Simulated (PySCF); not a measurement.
**A survey of 29Si NMR shifts**

[PySCF 2.14.0 with density-fitted response routines: shieldings: GIAO PBE0/pcSseg-1; GFN2-xTB structure; isolated molecule; rapidly exchanging positions averaged; one conformer; no relativistic terms]

Shieldings were converted by a linear fit to measured shifts: 29Si (scatter 8.9 ppm rms, 25.8 ppm with the 6 outliers that the fit left out vs TMS, solution or neat liquid). A few per cent of atoms miss by over 2 rms, more outside the fitted compound classes.

Question: Give the 29Si shifts of `C#C[Si@@H](Cl)S/C=C/S[SiH3]`, `CC(C)(C)C#CC1=CC[SiH2]1`, `CCOC[SiH2]NC`.

Answer: 
```
                                                      compound                                       environment  δ (ppm)
[CH:1]#[C:2][Si@@H:3]([Cl:4])[S:5]/[CH:6]=[CH:7]/[S:8][SiH3:9]                Si3: silicon bonded to C, Cl, S, H    -23.2
[CH:1]#[C:2][Si@@H:3]([Cl:4])[S:5]/[CH:6]=[CH:7]/[S:8][SiH3:9]                     Si9: silicon bonded to S, 3 H    -61.0
                                       CC(C)(C)C#CC1=CC[SiH2]1  silicon bonded to 2 C, 2 H, in a 4-membered ring    -36.3
                                                  CCOC[SiH2]NC                       silicon bonded to C, N, 2 H    -38.1
```

Question: Match the shifts -34.0, -49.0, -60.5 ppm to `CO[SiH2]NC(C)C`, `[H]/N=C\[SiH2]NC=O`, `C#C[Si@H](F)C#CC`.

Answer: -34.0: CO[SiH2]NC(C)C (silicon bonded to N, O, 2 H); -49.0: C#C[Si@H](F)C#CC (silicon bonded to 2 C, F, H); -60.5: [H]/N=C\[SiH2]NC=O (silicon bonded to C, N, 2 H).

Run times: 6 timed runs behind this (PBE0/pcSseg-1 NMR shielding; inputs of 12 to 24 atoms) needed 27 to 67 s of wall time each (median 47 s), on one thread of various Arm Neoverse processors. The hosts were shared with other jobs.
